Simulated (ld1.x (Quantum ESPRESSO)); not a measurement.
## Logarithmic derivatives: H, ultrasoft

ld1.x (Quantum ESPRESSO) 7.5 input, shortened:

```
&input
   title='H', zed=1., rel=2, dft='BP', iswitch=3,
   config='1s0.5 2p-2', rel_dist='average'
 /
 &inputp
   pseudotype=3, tm=.true., lloc=-1, rcloc=0.85,
   nlcc=.false.,
   which_augfun='PSQ', rmatch_augfun=0.65
 /
4
1S  1  0   0.50   0.00  0.85  1.00  0.0
1S  1  0   0.00  -0.05  0.85  1.00  0.0
2P  2  1  -2.00   0.50  0.75  0.95  0.0
2P  2  1  -2.00   2.40  0.75  0.95  0.0
 &test
   configts(1)='1s0.5'
 /
```

Open shells are filled in proportion to 2j + 1 (rel_dist='average').

The phase is arctan(r·u′/u) with u = r·R(r), unwrapped; energies in Ry, scanned from -3 to 5 Ry. A pole is an energy at which the radial function vanishes at the test radius. The pseudo phase is shifted by a multiple of π to meet the all-electron one at the reference energy, and phase errors are pseudo minus all-electron; the curves can meet again beyond the range given. Levels narrower than the energy grid can be missing from the lists of poles.

| channel | radius (bohr) | reference energy (Ry) | poles, all-electron | poles, pseudo | unbroken range about the reference energy with phases within 0.05 rad | phase error 1 Ry above the reference energy (rad) |
| --- | --- | --- | --- | --- | --- | --- |
| s | 1.10 | -0.94 | 3.46 | 3.46 | the whole range | -0.000 |
| p1/2 | 1.10 | 0.50 | none | none | the whole range | -0.000 |
| p3/2 | 1.10 | 0.50 | none | none | the whole range | +0.000 |

Phases in the p3/2 channel:

```
E (Ry)  all-electron  pseudo
 -3.00         1.142   1.142
 -2.76         1.132   1.132
 -2.52         1.122   1.121
 -2.28         1.110   1.110
 -2.04         1.098   1.098
 -1.80         1.085   1.085
 -1.56         1.071   1.071
 -1.32         1.056   1.056
 -1.08         1.040   1.040
 -0.84         1.023   1.023
 -0.60         1.004   1.004
 -0.36         0.984   0.984
 -0.12         0.962   0.962
  0.12         0.938   0.938
  0.36         0.911   0.911
  0.60         0.882   0.882
  0.84         0.850   0.850
  1.08         0.814   0.814
  1.32         0.775   0.775
  1.56         0.731   0.731
  1.80         0.682   0.682
  2.04         0.627   0.627
  2.28         0.565   0.565
  2.52         0.496   0.496
  2.76         0.420   0.420
  3.00         0.335   0.335
  3.24         0.241   0.241
  3.48         0.140   0.140
  3.72         0.032   0.032
  3.96        -0.081  -0.081
  4.20        -0.195  -0.196
  4.44        -0.309  -0.310
  4.68        -0.420  -0.420
  4.92        -0.524  -0.525
```

The calculation behind this took 1.4 s of wall time on one thread (processor not recorded).
